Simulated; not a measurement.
The niobium ion Nb4+, 37 electrons, occupied as [Kr] 4d1. Method: non-relativistic Kohn-Sham, AM05, spin-polarised, spherical densities, point nucleus; open shells are filled with parallel spins first (spin-orbit coupling, left out, can overturn this in heavy ions); relativity is left out, which matters for an element this heavy; computed with a radial shooting solver on a logarithmic mesh with Libxc functionals.

Unscreened Slater integrals over Kohn-Sham orbitals (eV). They are taken over the spin-up orbitals. Empty in this configuration: 5s.

integral     value
F0(4d,4d)   15.472
F2(4d,4d)   7.9544
F4(4d,4d)   5.2642
F0(4d,4p)   17.093
F2(4d,4p)   8.5945
G1(4d,4p)   10.773
G3(4d,4p)   6.6301
F0(4d,4s)   17.585
G2(4d,4s)   7.9336
F0(4d,3d)   20.672
F2(4d,3d)   3.8739
F4(4d,3d)   1.6855
G0(4d,3d)   1.2819
G2(4d,3d)   1.4337
G4(4d,3d)   1.0767
F0(4d,5s)   10.909
G2(4d,5s)   2.0234
F0(4p,4p)   19.427
F2(4p,4p)   10.285
F0(4p,4s)   20.183
G1(4p,4s)   13.805
F0(4p,3d)   25.114
F2(4p,3d)   5.7845
G1(4p,3d)   1.8691
G3(4p,3d)   1.7997
F0(4p,5s)   11.372
G1(4p,5s)   1.0251
F0(4s,4s)   21.050
F0(4s,3d)   26.846
G2(4s,3d)   2.1498
F0(4s,5s)   11.509
G0(4s,5s)  0.69717
F0(3d,3d)   57.443
F2(3d,3d)   28.243
F4(3d,3d)   17.931
F0(3d,5s)   12.592
G2(3d,5s)  0.40177
F0(5s,5s)   9.2628

Derived for the open shells (J is the average intra-shell exchange parameter used in DFT+U). 4d: Racah B = F2/49 - 5 F4/441 = 0.1026 eV, C = 35 F4/441 = 0.4178 eV, C/B = 4.07, F4/F2 = 0.662, J = (F2 + F4)/14 = 0.9442 eV.

Timing: the calculation behind this took 0.2 s of wall time on one thread (processor not recorded).
